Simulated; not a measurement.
Ligand exchange: C2H5BrSi + NaNH2 → C2H7NSi + NaBr

Species: C2H5BrSi `C=C[SiH2]Br`, singlet; NaNH2 `[NH2][Na]`, singlet; C2H7NSi `C=C[SiH2]N`, singlet; NaBr, singlet. The partners trade Br for NH2: Si–Br and Na–NH2 bonds give way to Si–NH2 and Na–Br.

Shapes, held fixed at every level: PBE0-D4/def2-TZVP. Flexible molecules stand in one conformer, not always the lowest. Programs: an electronic-structure code. The zero-point and thermal change to 298 K, harmonic and unscaled (PBE0-D4/def2-TZVP), is +6.7 kJ/mol.

**Question.** Estimate ΔH(298 K) of this reaction.

**Answer.** The highest level, CCSD(T)/def2-TZVPP, gives ΔH(298 K) = -190.4 kJ/mol; the levels span -238.4 to -175.3. The column of differences is taken from that level and isn't an error. No measured value is set beside it here. Relativity is left out for Br unless named. Correlated rows may include outer-core shells of Br, Na, which these sets cover unevenly. Core time is wall time times threads, on shared x86 and Arm servers, and rough.

```
               level                   kind  ΔH(298 K) (kJ/mol)  less CCSD(T)/def2-TZVPP core time (sum over the molecules)
         HF/def2-SVP           Hartree–Fock              -238.4                    -48.0                                  –
   PBE-D4/def2-TZVPP                    GGA              -175.3                    +15.1                               29 s
r2SCAN-D4/def2-TZVPP               meta-GGA              -192.8                     -2.4                               54 s
  PBE0-D4/def2-TZVPP          global hybrid              -191.8                     -1.4                               34 s
   B2PLYP/def2-TZVPP          double hybrid              -190.7                     -0.3                               61 s
      MP2/def2-TZVPP    perturbation theory              -186.4                     +4.0                                  –
  CCSD(T)/def2-TZVPP  coupled cluster or CI              -190.4                      0.0                             19 min
```

Time and hardware: 28 timed runs behind this (inputs of 2 to 11 atoms) needed 0.25 s to 5.3 min of wall time each (median 2.5 s), on 2 to 4 threads of AMD EPYC 7R13 or Intel Xeon at 2.6 GHz (where recorded). Of these: PBE-D4/def2-TZVPP single point (4 runs), 0.55 to 6 s each; r2SCAN-D4/def2-TZVPP single point (4 runs), 0.95 to 12 s each; CCSD(T)/def2-SVP single point (4 runs), 0.25 to 8 s each; PBE0-D4/def2-TZVP vibrational analysis (4 runs), 9 s to 5.3 min each. This isn't a like-for-like benchmark. Some hosts were shared, so the times are rough. The program was a development build.
